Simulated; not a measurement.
trans-Ti(THF)2Br4 (C₈H₁₆Br₄O₂Ti). The state is a singlet with charge 0. Geometry PBE-D4/def2-SVP.

```xyz
31

Br   -1.370    1.978   -0.560
Br    1.373   -1.977    0.569
Br    1.939    1.005   -1.176
Br   -1.941   -1.011    1.171
C    -0.745   -0.236   -3.058
C    -0.877   -1.361   -4.074
C    -1.597   -2.450   -3.266
C    -0.923   -2.343   -1.905
C    -0.285    1.699    2.646
C     0.515    1.882    3.927
C     1.958    1.939    3.407
C     1.954    0.873    2.321
O    -0.595   -0.921   -1.771
O     0.595    0.917    1.773
Ti    0.000   -0.002    0.001
H     0.142    0.415   -3.185
H    -1.651    0.402   -2.985
H    -1.436   -1.040   -4.975
H     0.124   -1.713   -4.398
H    -2.680   -2.223   -3.182
H    -1.491   -3.463   -3.699
H    -1.558   -2.613   -1.040
H     0.033   -2.905   -1.841
H    -1.227    1.127    2.753
H    -0.501    2.653    2.120
H     0.209    2.793    4.478
H     0.376    1.011    4.601
H     2.178    2.936    2.973
H     2.716    1.730    4.187
H     2.650    1.052    1.479
H     2.116   -0.154    2.711
```

Single mean-field runs in def2-TZVP are fitted with def2-universal-jkfit.

Task: Estimate the orbital energies around the gap (eV) with LDA (SPW92)/def2-TZVP, PBE-D4/def2-SVP, PBE-D4/def2-TZVP, PBE0-D4/def2-SVP, PBE0-D4/def2-TZVP.

Result: 
| orbital | LDA (SPW92)/def2-TZVP | PBE-D4/def2-SVP | PBE-D4/def2-TZVP | PBE0-D4/def2-SVP | PBE0-D4/def2-TZVP |
| --- | --- | --- | --- | --- | --- |
| HOMO−5 | -6.94 | -6.55 | -6.74 | -7.85 | -7.99 |
| HOMO−4 | -6.87 | -6.51 | -6.68 | -7.85 | -7.97 |
| HOMO−3 | -6.46 | -6.09 | -6.28 | -7.33 | -7.47 |
| HOMO−2 | -6.29 | -5.88 | -6.11 | -7.15 | -7.31 |
| HOMO−1 | -6.28 | -5.88 | -6.10 | -7.14 | -7.31 |
| HOMO | -5.74 | -5.35 | -5.56 | -6.61 | -6.76 |
| LUMO | -4.12 | -3.79 | -3.91 | -3.24 | -3.25 |
| LUMO+1 | -4.11 | -3.77 | -3.89 | -3.21 | -3.23 |
| LUMO+2 | -4.05 | -3.68 | -3.83 | -3.12 | -3.16 |
| LUMO+3 | -2.40 | -2.08 | -2.24 | -1.55 | -1.61 |
| LUMO+4 | -2.21 | -1.89 | -2.06 | -1.48 | -1.53 |
| LUMO+5 | -0.46 | -0.03 | -0.23 | 0.68 | 0.53 |

Cost: 5 timed runs behind this (inputs of 31 atoms) took 3.4 to 5 s of wall time each (median 3.9 s), on one NVIDIA H100 GPU, with 2 threads of AMD EPYC 7R13. Of these: PBE-D4/def2-SVP single point, 3.4 s; PBE0-D4/def2-SVP single point, 3.9 s; PBE0-D4/def2-TZVP single point, 4.6 s; PBE-D4/def2-TZVP single point, 5 s. Launch command: `dft run in.yaml --threads 2 --pin off --events-out ev --progress --plain --max-ram 22528MiB --backend cuda --devices 0, --max-vram 18GiB`. This isn't a like-for-like benchmark. The hosts and some GPUs were shared with other jobs. The program was a development build.
